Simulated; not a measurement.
Neutral copernicium, 112 electrons, occupied as [Rn] 5f14 6d10 7s1.5 7d0.5 (fractional occupations, a model configuration). Method: Dirac Kohn-Sham, PBE, spin-unpolarised, spherical densities, point nucleus; open shells fill j = l - 1/2 first; computed with a radial shooting solver on a logarithmic mesh with Libxc functionals.

Spin-orbit splittings of the eigenvalues, e(l+1/2) - e(l-1/2), with zeta = 2 splitting/(2l+1) and mean radii in bohr:

| shell | occ. | splitting (eV) | zeta (eV) | <r> j=l-1/2 | <r> j=l+1/2 |
|---|---|---|---|---|---|
| 2p | 6 | 10910 | 7272 | 0.03114 | 0.04462 |
| 3p | 6 | 2638 | 1759 | 0.09848 | 0.1225 |
| 3d | 10 | 447.3 | 178.9 | 0.1044 | 0.1109 |
| 4p | 6 | 751.2 | 500.8 | 0.2243 | 0.2682 |
| 4d | 10 | 120.3 | 48.14 | 0.2596 | 0.2711 |
| 4f | 14 | 35.38 | 10.11 | 0.2504 | 0.2558 |
| 5p | 6 | 214.6 | 143.0 | 0.4606 | 0.5468 |
| 5d | 10 | 30.12 | 12.05 | 0.5785 | 0.6041 |
| 5f | 14 | 6.305 | 1.801 | 0.7034 | 0.7205 |
| 6p | 6 | 44.12 | 29.41 | 0.9931 | 1.233 |
| 6d | 10 | 3.221 | 1.288 | 1.651 | 1.796 |
| 7p | 0 | 2.823 | 1.882 | 3.077 | 4.451 |
| 7d | 0.5 | 0.004112 | 0.001645 | 15.35 | 15.49 |

The run behind this needed 0.32 s of wall time on one thread (processor not recorded).
